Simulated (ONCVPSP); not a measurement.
**tin (Sn): ONCV pseudisation with LDA (Perdew-Zunger), scalar-relativistic reference atom.**

The input file (ONCVPSP 4.0.1):

```
# ATOM AND REFERENCE CONFIGURATION
# atsym  z   nc   nv     iexc    psfile
  Sn 50.00    9    1        3      upf
#
#   n    l    f
    1    0    2.00
    2    0    2.00
    2    1    6.00
    3    0    2.00
    3    1    6.00
    3    2   10.00
    4    0    2.00
    4    1    6.00
    4    2   10.00
    5    0    2.00
#
# PSEUDOPOTENTIAL AND OPTIMIZATION
# lmax
    2
#
#   l,   rc,      ep,       ncon, nbas, qcut
    0    2.10    0.00    4    9    2.80
    1    2.30    0.08    3    6    3.20
    2    2.35    0.25    4    6    4.10
#
# LOCAL POTENTIAL
# lloc, lpopt,  rc(5),   dvloc0
    4    5    1.45    1.00
#
# VANDERBILT-KLEINMAN-BYLANDER PROJECTORs
# l, nproj, debl
    0    2    2.50
    1    2    0.60
    2    2    1.90
#
# MODEL CORE CHARGE
# icmod, fcfact, rcfact
    3    4.00    1.50
#
# LOG DERIVATIVE ANALYSIS
# epsh1, epsh2, depsh
   -2.00    5.00    0.02
#
# OUTPUT GRID
# rlmax, drl
    6.00    0.01
#
# TEST CONFIGURATIONS
# ncnf
    4
# nvcnf
#   n    l    f
    2
    5    0    2.00
    5    1    2.00
#
    2
    5    0    2.00
    5    1    1.00
#
    1
    5    0    1.00
#
    2
    5    0    1.00
    5    1    3.00
#
```

Command:

```bash
oncvpsp.x < Sn.dat > Sn.out
```

Resulting log (shortened: citation, most of the input echo, consistency checks and plot data are left out):

```
ONCVPSP  (Optimized Norm-Conservinng Vanderbilt PSeudopotential)
scalar-relativistic version 4.0.1

test_data: must have ncon+3 <= nbas <= ncon+5, l=   2
 for nproj=2
ERROR: test_data found   1 ERROR; stopping
```

The run stopped because the input breaks a rule of the program on the basis size: nbas must lie between ncon + 3 and ncon + 5.

The run took about 0.01 s on one core of a shared server CPU.
